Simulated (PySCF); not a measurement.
A species of formula C3H13PSi3 has this rotational fingerprint, computed with PBE0-D3(BJ)/def2-SVP geometry optimisation, gas phase (PySCF):

```
Rotational constants : A = 1442, B = 988.7, C = 793.8 MHz
Dipole components    : |μa| = 0.34 D, |μb| = 0.02 D, |μc| = 1.75 D
Inertial defect      : -224.90 u·Å²
κ                    : -0.40
```

Problem. Which structure is it? (One computed conformer of each.)
A. `[PH2:1][SiH:2]1[CH2:3][SiH2:4][CH2:5][SiH2:6][CH2:7]1` with H–P1–Si2–C3 76° and 170°, P1–Si2–C3–Si4 62°, Si2–C3–Si4–C5 54°, C3–Si4–C5–Si6 -53°, Si4–C5–Si6–C7 54°
B. `[SiH3:1][P:2]([SiH3:3])[SiH2:4][CH:5]1[CH2:6][CH2:7]1` with Si1–P2–Si4–C5 62°, P2–Si4–C5–C6 -158°
C. `[CH2:1]=[C:2]([CH3:3])[SiH2:4][P:5]([SiH3:6])[SiH3:7]` with C1–C2–Si4–P5 -8°, C2–Si4–P5–Si6 -178°

Solution. A. It is P[SiH]1C[SiH2]C[SiH2]C1, an asymmetric top. The candidates at the same level (rigid rotor, commonest isotopes):

```tsv
SMILES	A (MHz)	B (MHz)	C (MHz)	μa (D)	μb (D)	μc (D)	Δ (u·Å²)	point group	rotor
P[SiH]1C[SiH2]C[SiH2]C1	1442	988.7	793.8	0.34	0.02	1.75	-224.90	near Cs	asymmetric top
C=C(C)[SiH2]P([SiH3])[SiH3]	1819	688.0	578.8	0.97	0.03	0.69	-139.26	C1	asymmetric top
[SiH3]P([SiH3])[SiH2]C1CC1	1918	711.8	583.3	1.38	0.22	0.51	-107.01	C1	asymmetric top
```

`[SiH3]P([SiH3])[SiH2]C1CC1` has A 33 % too high; `C=C(C)[SiH2]P([SiH3])[SiH3]` has B 30 % too low. No structure here is proved a minimum.

Timing: 3 timed runs behind this (PBE0-D3(BJ)/def2-SVP geometry optimisation; inputs of 20 atoms) took 1.7 to 4.7 min of wall time each, on one thread of various Arm Neoverse and Intel Xeon processors. The hosts were shared, so the times are rough.
